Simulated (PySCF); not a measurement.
Compound: ZrCpCl3, C5H5Cl3Zr (singlet state).
Bonds: Zr1–C2, Zr1–C3, Zr1–C4, Zr1–C5, Zr1–C6, Zr1–Cl12, Zr1–Cl13, Zr1–Cl14, C2–C3, C2–C6, C3–C4, C4–C5, C5–C6. Hydrogens: H7 on C2; H8 on C3; H9 on C4; H10 on C5; H11 on C6.

Computed with PySCF, PBE0-D3(BJ)/def2-SVP geometry optimisation, gas phase, def2 core potentials past Kr.

**Question.** Give the optimised bond lengths and angles.

**Answer.** 
| bond | length (bohr) |
| --- | --- |
| Zr1–C2, Zr1–C4 | 4.705 |
| Zr1–C3, Zr1–C5, Zr1–C6 | 4.717 |
| Zr1–Cl12, Zr1–Cl13, Zr1–Cl14 | 4.448 |
| C2–C3 and 4 like bonds | 2.677 |
| C2–H7 and 4 like bonds | 2.059 |

Bonds in one row agree within 0.02 bohr and their mean is given. A selection of angles:
| angle | degrees |
| --- | --- |
| C2–Zr1–C3 | 33.1 |
| C2–Zr1–C4 | 54.8 |
| C2–Zr1–Cl12 | 141.3 |
| C2–Zr1–Cl13 | 98.7 |
| C2–Zr1–Cl14 | 95.4 |
| C3–Zr1–Cl12 | 120.2 |
| C3–Zr1–Cl13 | 84.8 |
| C3–Zr1–Cl14 | 128.1 |
| C4–Zr1–Cl12 | 89.6 |
| C4–Zr1–Cl13 | 105.8 |
| C4–Zr1–Cl14 | 139.8 |
| C5–Zr1–Cl12 | 87.4 |
| C5–Zr1–Cl13 | 137.8 |
| C5–Zr1–Cl14 | 109.4 |
| C6–Zr1–Cl12 | 116.0 |
| C6–Zr1–Cl13 | 131.8 |
| Cl12–Zr1–Cl13 | 106.1 |
| Zr1–C2–C3 | 73.9 |
| Zr1–C2–H7 | 117.5 |
| C3–C2–C6 | 108.0 |
| C3–C2–H7 | 126.1 |

Torsions: C2–Zr1–C4–C3 -37° (synclinal); C2–Zr1–C5–C4 -78° (synclinal). The mirror-image conformer, all signs reversed, is as good.

Zr1 (zirconium bonded to 5 C and 3 Cl) has angles from 32.9° to 141.3°. All 3 Cl–Zr bonds measure 2.353 to 2.354 Å.

Point group: near Cs, missed by 0.23 Å at most; the miss may be what the optimiser left on a soft mode. PBE0-D3(BJ)/def2-SVP frequencies: not computed here.

Time: 3.6 min; peak memory 0.81 GiB. Hardware: an Arm Neoverse V2 with one thread (shared host). This is the geometry optimisation.
